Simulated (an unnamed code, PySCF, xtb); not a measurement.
Dimer: SiH4 (SMILES [SiH4]) (first 5 atoms) with C3H4 (SMILES C=C=C); geometry from B3LYP-D3(BJ)/def2-TZVP.
(charge 0, multiplicity 1):
```xyz
12

Si    -0.11373     0.34636     0.25170
H      1.22810     0.62145     0.80930
H     -0.01520     0.24655    -1.22423
H     -1.03985     1.44552     0.60097
H     -0.62712    -0.93335     0.78729
C     -0.42376     0.95046     3.81850
C      0.08143    -0.24762     3.83317
C      0.58647    -1.44493     3.83492
H      0.20283     1.82340     3.67641
H     -1.48726     1.11514     3.94692
H      0.67810    -2.01427     2.91705
H      0.93077    -1.91105     4.75075
```

Interaction energies are E(AB) − E(A) − E(B) at the monomers' geometry in the complex; basis-set methods are counterpoise corrected. Rows marked so take none.

Frozen-core correlation. Rows in 6-311+G**, 6-31G* carry no dispersion term and start afresh at each structure (6-31G* with six Cartesian d functions).

The values were computed with the unnamed code with Gaussian orbitals; PySCF for 6-311+G** rows, 6-31G* rows, the dispersion terms; xtb for the GFN methods.

```tsv
level	interaction energy (kcal/mol)
GFN1-xTB	-3.07
BP86/6-31G* (no counterpoise)	0.23
r2SCAN-D4/def2-TZVPPD	-1.72
B3LYP/6-31G* (no counterpoise)	-0.16
B3LYP/6-311+G** (no counterpoise)	0.67
B3LYP/def2-TZVPPD	0.67
BHLYP/def2-TZVPPD	0.15
BHLYP-D4/def2-TZVPPD	-1.90
SCS-MP2/aug-cc-pV(T+d)Z	(withheld)
```

### Question
Some entries are withheld; supply them.

### Answer

- SCS-MP2/aug-cc-pV(T+d)Z, interaction energy (kcal/mol): -1.18
